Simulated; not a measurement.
The numbers below are computed, except where a source is named.
Cd, configuration [Ar] 3d10 4s2 4p4 4d10 5s2 4f2 (not the ground configuration). Code: a radial shooting solver on a logarithmic mesh with Libxc functionals. Model: scalar-relativistic Kohn-Sham, BLYP, spin-unpolarised, spherical densities, finite nucleus; Fermi nuclear charge, rms radius 4.6087 fm.

Unscreened Slater integrals over Kohn-Sham orbitals (hartree).

integral,value
"F0(4f,4f)",0.085552
"F2(4f,4f)",0.044580
"F4(4f,4f)",0.029037
"F6(4f,4f)",0.021248
"F0(4f,5s)",0.11174
"G3(4f,5s)",0.0034305
"F0(4f,4d)",0.11233
"F2(4f,4d)",0.0046552
"F4(4f,4d)",0.00099403
"G1(4f,4d)",0.0011428
"G3(4f,4d)",0.00063845
"G5(4f,4d)",0.00043216
"F0(4f,4p)",0.11240
"F2(4f,4p)",0.0031312
"G2(4f,4p)",0.00042615
"G4(4f,4p)",0.00027578
"F0(5s,5s)",0.39003
"F0(5s,4d)",0.47445
"G2(5s,4d)",0.069392
"F0(5s,4p)",0.48785
"G1(5s,4p)",0.033413
"F0(4d,4d)",0.77994
"F2(4d,4d)",0.39177
"F4(4d,4d)",0.25791
"F0(4d,4p)",0.85567
"F2(4d,4p)",0.42842
"G1(4d,4p)",0.54242
"G3(4d,4p)",0.33355
"F0(4p,4p)",0.95756
"F2(4p,4p)",0.50262

Derived for the open shells (J is the average intra-shell exchange parameter used in DFT+U). 4p: J = F2/5 = 0.1005 hartree. 4f: F4/F2 = 0.651, F6/F2 = 0.477, J = (286 F2 + 195 F4 + 250 F6)/6435 = 0.003687 hartree.

Time and hardware: the run behind this needed 0.17 s on one thread (processor not recorded).
